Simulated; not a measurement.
Reaction (isomerisation): `[BH2][GeH]([CH3])[F]` → `FB[CH2][GeH3]`

Gas-phase electronic energies from the program, PBE0-D4/def2-TZVP geometries. CCSD(T)/CBS adds triple-zeta CCSD(T) − MP2 to the extrapolated MP2 energy (def2 sets, frozen cores). DFT in def2-TZVPP. B3LYP here is the variant with VWN-RPA as its local correlation; programs differ in this. For Ge outer-core shells are correlated without core-valence functions, which leaves a few kJ/mol of doubt a bond. Scalar relativity is left out up to krypton. Each species was taken in one conformer, which may not be the lowest.

`[BH2][GeH]([CH3])[F]`:

Cartesian coordinates in Å:
```
B -0.047 -0.263 -1.906
Ge 0.629 0.274 -0.041
C -0.636 -0.008 1.414
F 2.020 -0.717 0.372
H 0.477 -1.130 -2.536
H -0.990 0.301 -2.377
H 1.171 1.722 -0.011
H -0.153 0.236 2.361
H -0.960 -1.048 1.440
H -1.510 0.633 1.285
```

`FB[CH2][GeH3]`:

```xyz
10

F     1.585   -0.995   -1.592
B     1.453   -0.200   -0.534
C     0.212    0.700   -0.401
Ge   -1.160   -0.265    0.650
H     2.316   -0.274    0.298
H    -0.255    0.946   -1.357
H     0.413    1.612    0.166
H    -0.607   -0.627    2.038
H    -2.383    0.652    0.815
H    -1.575   -1.550   -0.083
```

| level | ΔE (kJ/mol) | difference from CCSD(T)/CBS |
| --- | --- | --- |
| PBE-D4 | -121.7 | -4.4 |
| r2SCAN-D4 | -122.6 | -5.3 |
| PBE0-D4 | -122.8 | -5.5 |
| B3LYP-D4 | -118.9 | -1.6 |
| ωB97X-V | -115.6 | 1.7 |
| PBE | -121.1 | -3.8 |
| r2SCAN | -122.5 | -5.2 |
| B3LYP | -117.9 | -0.6 |
| HF/def2-TZVPP | -111.9 | 5.4 |
| MP2/def2-TZVPP | -122.2 | -4.9 |
| SCS-MP2/def2-TZVPP | -116.2 | 1.1 |
| CCSD(T)/def2-TZVPP | -119.6 | -2.3 |
| HF/def2-QZVPP | -111.2 | 6.1 |
| MP2/def2-QZVPP | -120.6 | -3.3 |
| HF/CBS(def2) | -111.1 | 6.2 |
| CCSD/CBS(def2) | -115.6 | 1.7 |
| CCSD(T)/CBS | -117.3 | 0 |

Largest T1 diagnostic among the species: 0.012.

In def2-TZVPP, CCSD(T) changes the Hartree–Fock value by −7.7 kJ/mol (the triples alone add −1.8 kJ/mol) and MP2 changes it by −10.3 kJ/mol.

CCSD(T)/CBS has its own doubt, a few kJ/mol and more with outer-core shells, so smaller differences from it don't rank the levels.

Wall-clock times of runs on species here (10 atoms): PBE-D4/def2-TZVPP single point (2 runs), 2.4 to 3.3 s each; r2SCAN-D4/def2-TZVPP single point (2 runs), 4.6 to 4.9 s each; B3LYP-D4/def2-TZVPP single point (2 runs), 4.4 to 5.5 s each; MP2/def2-QZVPP single point (2 runs), 25 to 29 s each; PBE0-D4/def2-TZVP relaxation (2 runs), 27 to 51 s each; PBE0-D4/def2-TZVP vibrational analysis, 2.4 min. They ran on 4 threads of Arm Neoverse V1 or virtual AMD Turin. The hosts were shared, so the times are rough. The program was a development build.
